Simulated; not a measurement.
Q: All-electron atom: Np V in [Rn] 5f3 (the NIST ground configuration). Calculated with a radial shooting solver on a logarithmic mesh with Libxc functionals: Dirac Kohn-Sham, PBEsol, spin-unpolarised, spherical densities, point nucleus; open shells are shared between the two j in proportion to 2j + 1. Some entries of the table are withheld. Estimate them.

orbital,occ.,eigenvalue (eV),<r^2> (bohr^2)
1s1/2,2,-118940.2,0.0002535
2s1/2,2,-22336.67,0.003730
2p1/2,2,(1),0.002566
2p3/2,4,(2),0.003730
3s1/2,2,-5688.349,0.02414
3p1/2,2,-5328.457,(3)
3p3/2,4,-4394.919,(4)
3d3/2,4,-3829.511,0.02082
3d5/2,6,-3641.329,0.02244
4s1/2,2,-1488.507,0.1117
4p1/2,2,-1326.135,(5)
4p3/2,4,-1081.284,(6)
4d3/2,4,-824.0549,0.1377
4d5/2,6,-779.2009,0.1464
4f5/2,6,-440.9038,(7)
4f7/2,8,-429.1016,(8)
5s1/2,2,-363.5819,0.4765
5p1/2,2,-300.0222,0.5166
5p3/2,4,-241.0255,0.6432
5d3/2,4,-148.1165,0.8079
5d5/2,6,-139.2989,0.8612
6s1/2,2,-86.6583,2.219
6p1/2,2,-67.4963,2.697
6p3/2,4,-56.8010,3.413
5f5/2,1.28571,-41.8786,1.897
5f7/2,1.71429,-40.7730,1.976

A: 
(1) 2p1/2 eigenvalue (eV): -21542.35
(2) 2p3/2 eigenvalue (eV): -17502.34
(3) 3p1/2 <r^2> (bohr^2): 0.02168
(4) 3p3/2 <r^2> (bohr^2): 0.02779
(5) 4p1/2 <r^2> (bohr^2): 0.1114
(6) 4p3/2 <r^2> (bohr^2): 0.1387
(7) 4f5/2 <r^2> (bohr^2): 0.1392
(8) 4f7/2 <r^2> (bohr^2): 0.1434

The run behind this needed 0.19 s of wall time on one thread (processor not recorded).
